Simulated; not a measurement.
```yaml
crystal:
  periodic: [false, false, false]
  atoms:
    - {symbol: Cu, position_ang: [0.679576, -1.722301, 0.445536]}
    - {symbol: P, position_ang: [0.704400, -1.818610, 5.198865]}
    - {symbol: H, position_ang: [2.274141, 0.340502, 6.836718]}
    - {symbol: H, position_ang: [1.887296, -4.335496, 6.632253]}
    - {symbol: H, position_ang: [-1.962526, -1.655297, 6.833785]}
    - {symbol: Se, position_ang: [0.737579, -1.796563, -4.491580]}
    - {symbol: C, position_ang: [-0.856944, 2.188884, -5.222752]}
    - {symbol: H, position_ang: [-3.079964, 2.426370, -4.305324]}
    - {symbol: H, position_ang: [-0.974160, 2.479109, -7.620746]}
    - {symbol: H, position_ang: [0.590623, 3.893402, -4.306777]}
basis:
  gaussian: {orbitals: def2-SVP}
hamiltonian: {xc: {name: revPBE}, dispersion: d3bj}
output: {forces: true}
```

```sh
$ dft run in.yaml --threads 4 --pin off --events-out ev --progress --plain --max-ram 3916MiB
```

Output, abridged:

```
Functional definition: revPBE
1443 factors; their error is unknown
mean field evaluation 1: about -120331.2357 eV, gradient 6.3e1 eV
mean field evaluation 2: about -120135.6333 eV, gradient 1.5e2 eV
mean field evaluation 4: about -120298.4535 eV, gradient 7.0e1 eV
mean field evaluation 8: about -120353.7633 eV, gradient 1.9e1 eV
mean field evaluation 16: about -120354.5439 eV, gradient 2.6e-1 eV
mean field evaluation 32: about -120349.8787 eV, gradient 1.7e1 eV
mean field evaluation 64: about -120354.1743 eV, gradient 7.9e0 eV
mean field evaluation 96: about -120343.1318 eV, gradient 3.2e1 eV
mean field evaluation 128: about -120354.1263 eV, gradient 7.8e-1 eV
mean field -120354.54927434 eV, -4422.9481065884 hartree, gradient 2.2e-6 eV, S^2 0.000000; 10 other end points of the search recorded, 0 dependent functions left out
reference -120354.54939676 eV, -4422.9481110872 hartree; 45, 45 occupied and 80, 80 virtual orbitals, 1443 factors
Total energy: -120354.79558546 eV, -4422.9571583553 hartree
Atom 0 at     0.679576    -1.722301     0.445536 Å, force     0.000279     0.002738    -0.217408 eV/Å
Atom 1 at     0.704400    -1.818610     5.198865 Å, force     0.038316    -0.082646     1.840126 eV/Å
Atom 2 at     2.274141     0.340502     6.836718 Å, force    -0.654969    -0.903412    -0.687059 eV/Å
Atom 3 at     1.887296    -4.335496     6.632253 Å, force    -0.497233     1.058380    -0.604657 eV/Å
Atom 4 at    -1.962526    -1.655297     6.833785 Å, force     1.113242    -0.069480    -0.685059 eV/Å
Atom 5 at     0.737579    -1.796563    -4.491580 Å, force    -0.117989     0.290583     0.291727 eV/Å
Atom 6 at    -0.856944     2.188884    -5.222752 Å, force    -0.530720     1.328302    -0.378726 eV/Å
Atom 7 at    -3.079964     2.426370    -4.305324 Å, force     1.696947    -0.151225    -0.703045 eV/Å
Atom 8 at    -0.974160     2.479109    -7.620746 Å, force     0.078258    -0.193246     1.846398 eV/Å
Atom 9 at     0.590623     3.893402    -4.306777 Å, force    -1.126131    -1.279994    -0.702296 eV/Å
Dipole moment:     0.171045    -0.446434     0.353806 e Å
```

What is wrong with this run?

The geometry is stretched to more than twice its size. Self-consistency was reached. The result belongs to that input, not to the species as meant.

Timing: the calculation behind this (10 atoms in its input) took 11 s (wall time) on 4 threads of Intel Xeon Platinum 8259CL. The host was shared, so the time is rough. The program was a development build.
